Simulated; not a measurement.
Reactions of BrH₃OSiZn (`[ZnH][O][SiH2]Br`).

Computed with an electronic-structure code on PBE0-D4/def2-TZVP structures; ΔE is electronic, products minus reactants. CCSD(T)/CBS is the MP2 limit (def2-TZVPP, def2-QZVPP) plus CCSD(T) − MP2 in def2-TZVPP, frozen cores. This one scheme is used for every species. Functionals use def2-TZVPP. B3LYP here is the variant with VWN-RPA as its local correlation; programs differ in this. For Br, Ge outer-core shells are correlated without core-valence functions, which leaves a few kJ/mol of doubt a bond. Scalar relativity is left out up to krypton. One conformer a species, not always the lowest.

```csv
reaction,HF/CBS(def2) (kcal/mol),CCSD/CBS(def2) (kcal/mol),ωB97M-V (kcal/mol),B3LYP-D4 (kcal/mol),CCSD(T)/CBS(def2) (kcal/mol)
`[ZnH][O][SiH2]Br` + `C[SiH2]C(F)F` → `C[SiH2][SiH2]Br` + `FC(F)[O][ZnH]`,23.5,23.5,22.3,21.4,23.1
`[ZnH][O][SiH2]Br` + `BC` → `B[SiH2]Br` + `C[O][ZnH]`,66.8,65.9,65.8,63.3,65.8
`[ZnH][O][SiH2]Br` + `C#CCS` → `S[CH2][ZnH]` + `C#CO[SiH2]Br`,47.4,45.4,42.3,41.7,44.9
`[ZnH][O][SiH2]Br` + `CB(Cl)O[SiH3]` → `C[SiH2][O][ZnH]` + `[SiH3]OB(Cl)Br`,15.5,13.7,13.6,12.8,13.3
`[ZnH][O][SiH2]Br` + `B[SiH2]Cl` → `[SiH3][O][ZnH]` + `Cl[SiH2]BBr`,8.0,6.2,6.5,5.2,5.6
`[ZnH][O][SiH2]Br` + `[SiH3]C1=C[SiH2]1` → `[ZnH][C]1=C[SiH2]1` + `[SiH3]O[SiH2]Br`,-4.2,-2.8,-3.3,-3.6,-2.6
`[ZnH][O][SiH2]Br` + `C[CH2][GeH3]` → `CC[SiH2]Br` + `[ZnH][O][GeH3]`,20.6,21.6,20.5,20.0,21.4
`[ZnH][O][SiH2]Br` + `FC(F)N[SiH3]` → `[SiH3]N[SiH2]Br` + `FC(F)[O][ZnH]`,8.2,8.8,7.8,7.5,8.6
`[ZnH][O][SiH2]Br` + `[SiH3][CH2][GeH2][Cl]` → `[Cl][GeH2][SiH2]Br` + `[SiH3]C[O][ZnH]`,63.2,60.3,58.1,54.8,59.7
`[ZnH][O][SiH2]Br` + `FCOC(F)F` → `FC(F)[O][ZnH]` + `FCO[SiH2]Br`,1.6,1.8,1.0,0.1,1.9
```

Largest T1 diagnostic: 0.017, for `C[O][ZnH]`.

Wall times of runs on species here (7 to 11 atoms): PBE0-D4/def2-TZVPP single point (29 runs), 1.2 to 5 s each on 2 to 4 threads; PBE0-D4/def2-TZVP vibrational analysis (22 runs), 38 s to 2.7 min each on 2 to 4 threads, plus one NVIDIA H100 GPU for 2 of the runs. They ran on various AMD EPYC, Arm Neoverse and Intel Xeon processors (where recorded). Some hosts and some GPUs were shared with other jobs. The program was a development build.
